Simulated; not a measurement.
`BN(C)[SiH2][SiH3]` + `B1CN1` → `[SiH3]N1BC1` + `BN(C)[SiH3]`  (cleavage of the Si–Si bond)

Isolated molecules relaxed with PBE0-D4/def2-TZVP; ΔE leaves out vibrations. CCSD(T)/CBS is the MP2 limit (def2-TZVPP, def2-QZVPP) plus CCSD(T) − MP2 in def2-TZVPP, frozen cores. This one scheme is used for every species. Each species was taken in one conformer, which may not be the lowest.

```csv
level,ΔE (kJ/mol)
HF/def2-QZVPP,-97.6
SCS-MP2/def2-QZVPP,-83.6
```

Problem. What does CCSD(T)/CBS give? (Estimate.)

Solution. Computed: -70.2 kJ/mol. The listed levels differ from it by -27.4, -13.4 kJ/mol.

Problem. What do rigid-rotor, harmonic-oscillator terms from PBE0-D4/def2-TZVP frequencies (298.15 K, 1 bar) make of the CCSD(T)/CBS value? (Estimate.)

Solution. The calculation gave: ΔZPE = -3.3 kJ/mol, ΔH = -74.5 kJ/mol, ΔS = 2 J/(mol·K), ΔG = -75.0 kJ/mol.

Largest T1 diagnostic among the species: 0.013.

From PBE to PBE0 (25 % exact exchange), in def2-TZVPP and without D4, ΔE moves by −6.2 kJ/mol. Leaving LDA and LC-ωPBE aside and taking each functional with its dispersion term where it has one, the values, not all of them listed here, spread over 29.8 kJ/mol, from BHLYP-D4 to PBE-D4. LDA lies +5.6 kJ/mol from PBE without D4.

CCSD(T)/CBS has its own doubt, a few kJ/mol and more with outer-core shells, so smaller differences from it don't rank the levels.

Wall times of runs on species here (7 to 15 atoms): LC-wPBE/def2-TZVPP single point (3 runs), 1 to 4 s each on 2 to 4 threads; CCSD(T)/def2-QZVPP single point, 8.6 min on 2 threads. They ran on various Arm Neoverse and Intel Xeon processors. The hosts were shared, and the program was a development build.
